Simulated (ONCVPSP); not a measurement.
# Pseudopotential generation for promethium (Pm): ONCV, PBE, fully relativistic.

- Element: Pm (Z = 61)
- Generator: ONCVPSP 4.0.1
- Type: optimised norm-conserving Vanderbilt (ONCV)
- Functional: PBE
- Relativity: fully relativistic
- Frozen core: [Kr] 4d10 5s2
- Valence charge: 13
- Reference configuration: 4f5 5p6 6s1 (charge +1)
- Partial waves: 6s: rc 3.05 bohr, ncon 5, nbas 10, qcut 2.6 1/bohr, 1 projector; 5p: rc 2.70 bohr, ncon 5, nbas 8, qcut 6 1/bohr, 2 projectors, debl 4 Ha; d scattering state at 0.43 Ha: rc 3.25 bohr, ncon 3, nbas 7, qcut 2.7 1/bohr, 2 projectors, debl 0.4 Ha; 4f: rc 1.55 bohr, ncon 4, nbas 9, qcut 12.5 1/bohr, 3 projectors, debl 2.5 Ha
- Local potential: polynomial inside 1.25 bohr (lpopt 5, dvloc0 0 Ha)
- Core correction: Teter function, fcfact 2, rcfact 1.4

Open shells are filled in proportion to 2j + 1.

Problem. Does this generation succeed?

Solution. No. ONCVPSP 4.0.1 stopped with "ERROR pspot: first pseudo wave function has node, program will stop": the optimised pseudo-wave of the first projector has a node, so the radial equation cannot be inverted for a potential. It happened in the s channel.

The ONCVPSP run behind this lasted 1.1 s of wall time on one thread (processor not recorded).
